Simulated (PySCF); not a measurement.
**Structure from NMR data**

The spectra below were simulated for a compound C5H5F6P.

1H NMR (600 MHz, computed): δ 2.69 (m, 2H), 2.44 (m, 3H).

13C{1H} NMR (computed): δ 201.0 (C), 135.7 (C), 134.1 (C), 41.1 (CH2), 21.9 (CH3).

[PySCF 2.14: GIAO PBE0/pcSseg-1 shieldings; structure optimised with GFN2-xTB; a single conformation; non-relativistic Hamiltonian; gas phase; fast rotation and ring inversion assumed for equivalent nuclei]

Chemical shifts δ = σref − σ; 1H, 13C against TMS, all at this level.

Choose the structure that fits.
A. C=C(C)P(C(F)(F)F)C(F)(F)F
B. C/C(=P\CC(F)(F)F)C(F)(F)F
C. FC(F)(F)P(C1CC1)C(F)(F)F
D. FC(F)(F)C1CP(C(F)(F)F)C1

Answers

B. 

- 5 carbon signals for 5 carbons: no two carbons are equivalent.
- Carbon types of the structure: 3 × C, 1 × CH2, 1 × CH3, which accounts for all hydrogens.
- δC 201.0: carbon double-bonded to a heavier main-group atom.
- δC 135.7, 134.1: CF3 carbon; 3 electronegative neighbours deshield it.
- δC 41.1: sp3 CH2 bonded to P.
- δC 21.9: methyl carbon; saturated and bonded to C and H only.
- δH 2.69: hydrogen on an sp3 CH2 bonded to P.

The others: C=C(C)P(C(F)(F)F)C(F)(F)F would give 4 carbon signals, not 5; FC(F)(F)P(C1CC1)C(F)(F)F would give 3 carbon signals, not 5; FC(F)(F)C1CP(C(F)(F)F)C1 would give 4 carbon signals, not 5.

Splittings by 19F and 31P in the carbon and heteronuclear signals aren't shown, as no couplings were computed. Shifts are as computed. Against solution values, carbons near 30 ppm lie about +3 ppm off and those near 130 ppm about +5 ppm. Of 1211 compounds with measured shifts, 218 miss one by over three times the rms of a fit or turn the order of signals round; such compounds aren't used in these exercises. Multiplicities follow the n + 1 count of equivalent neighbours, as no J values were calculated; m marks all less simple cases, F and P coupling included.

Timing: 4 timed runs behind this (PBE0/pcSseg-1 NMR shielding; inputs of 17 atoms) took 41 s to 2.8 min of wall time each, on one thread of Arm Neoverse V1 or Arm Neoverse V2 (where recorded). Some hosts were shared with other jobs.
